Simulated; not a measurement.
Db1.25+, 103.75 electrons, occupied as [Rn] 5f14 6d0.75 7s2 7p1 (fractional occupations, a model configuration). All-electron calculation, Dirac Kohn-Sham, PBE, spin-unpolarised, spherical densities, point nucleus; open shells are shared between the two j in proportion to 2j + 1. Program: a radial shooting solver on a logarithmic mesh with Libxc functionals.

Normalised radial functions P(r) = r R(r) (large component), r in bohr:

```
   r/bohr * 5f7/2, o 7s1/2 (the largest magnitude, 1.14, reaches the edge; | marks zero, & curves that meet)
 0.001069                             *o
 0.001472                             *o
 0.002043                             *o
 0.002813                             *o
 0.003905                             *o
 0.005378                             *o
 0.007466                             *o
  0.01028                             &
  0.01416                            o*
  0.01965                           o *
  0.02707                           o *
  0.03757                           o |*
  0.05174                             o *
  0.07126                             | o *
  0.09892                             |  o    *
   0.1362                            o|           *
   0.1891                         o   |              *
   0.2604                           o |          *
   0.3586                           * |   o
   0.4979          *                  |   o
   0.6856  *                     o    |
   0.9517     *               o       |
    1.311              *              o
    1.819                      *      |           o
    2.506                           * |                o
    3.451                            *|           o
     4.79                             *    o
    6.597                             *o
    9.157                             &
    12.61                             &
```

5f7/2: eigenvalue -36.317 eV, 1 radial node at r = 0.341 bohr, <r> = 0.911 bohr, 90 % of the charge inside 1.42 bohr. 7s1/2: eigenvalue -17.124 eV, 6 radial nodes at r = 0.0118, 0.0505, 0.131, 0.283, 0.584, 1.31 bohr, <r> = 2.77 bohr, 90 % of the charge inside 3.97 bohr.

The run behind this needed 0.28 s on one thread (processor not recorded).
